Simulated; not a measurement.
As2+, 31 electrons, occupied as [Ar] 3d10 4s2 4p1.

All-electron calculation, Dirac Kohn-Sham, PBE, spin-unpolarised, spherical densities, finite nucleus; open shells fill j = l - 1/2 first; Fermi nuclear charge, rms radius 4.0968 fm. Program: a radial shooting solver on a logarithmic mesh with Libxc functionals.

Energy parts (eV):
total: -61495.769
kinetic: 62884.487
electron-nucleus: -147795.915
Hartree: 25677.949
exchange-correlation: -2262.290

Orbitals (lengths in bohr, moments of r in powers of bohr; r(max) is where P^2 peaks; r(90%) holds 90 % of the orbital's charge):
\begin{tabular}{lrrrrr}
orbital & occ. & eigenvalue (eV) & r(90%) & <r^4> & r(max) \\ \hline
1s1/2 & 2 & -11737.26 & 0.0813 & 0.00001999 & 0.02973 \\
2s1/2 & 2 & -1507.465 & 0.314 & 0.004067 & 0.1701 \\
2p1/2 & 2 & -1349.104 & 0.286 & 0.002836 & 0.1342 \\
2p3/2 & 4 & -1312.537 & 0.291 & 0.003041 & 0.1373 \\
3s1/2 & 2 & -211.4979 & 0.893 & 0.2730 & 0.5218 \\
3p1/2 & 2 & -158.2845 & 0.936 & 0.3291 & 0.5154 \\
3p3/2 & 4 & -153.2596 & 0.952 & 0.3523 & 0.5239 \\
3d3/2 & 4 & -62.2710 & 1.13 & 0.7502 & 0.4752 \\
3d5/2 & 6 & -61.5398 & 1.13 & 0.7714 & 0.4780 \\
4s1/2 & 2 & -33.3878 & 2.67 & 21.52 & 1.567 \\
4p1/2 & 1 & -22.8909 & 3.18 & 43.29 & 1.805 \\
4p3/2 & 0 & -22.4904 & 3.23 & 45.68 & 1.833 \\
4d3/2 & 0 & -9.9376 & 5.18 & 300.0 & 2.875 \\
4d5/2 & 0 & -9.9098 & 5.20 & 303.3 & 2.886 \\
5s1/2 & 0 & -10.6512 & 6.18 & 632.6 & 4.041 \\
\end{tabular}

The highest occupied level is 4p1/2 at -22.891 eV. The electron density at the nucleus is 3.557e+04 e/bohr^3. The density falls to 0.001 e/bohr^3 at r = 3.56 bohr. Summed over all electrons, <r^2> = 22.21 bohr^2, which gives a Langevin (diamagnetic) susceptibility term of -17.6 x 10^-6 cm^3/mol. For comparison, the ionisation energy in NIST's Atomic Spectra Database is 28.35 eV (measured). In exact Kohn-Sham theory the highest level is minus the ionisation energy, but local and semilocal functionals leave it too shallow, through self-interaction and a potential that decays too fast; potentials with the right tail come closer.

Beside tabulated values, note that spin-unpolarised runs miss the spin-polarisation part of the exchange energy of open shells.

Time and hardware: the run behind this took 0.14 s of wall time on one thread (processor not recorded).
